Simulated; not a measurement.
All-electron atom: the thorium ion Th2+ in [Rn] 5f1 6d1 (the NIST ground configuration). Method: scalar-relativistic Kohn-Sham, r2SCAN, spin-unpolarised, spherical densities, finite nucleus; meta-GGA in the generalised Kohn-Sham scheme; Fermi nuclear charge, rms radius 5.7848 fm; computed with a radial shooting solver on a logarithmic mesh with Libxc functionals.

X-ray form factor f0, the Fourier transform of the density (f0(0) = 88):

sin(theta)/lambda (1/angstrom),f0 (electrons)
0.05,86.874
0.1,83.860
0.15,79.754
0.2,75.303
0.25,70.978
0.3,66.988
0.4,60.090
0.5,54.259
0.6,49.144
0.8,40.724
1,34.359
1.25,28.228
1.5,23.384
2,17.038

Timing: the calculation behind this took 0.17 s (wall time) on one thread (processor not recorded).
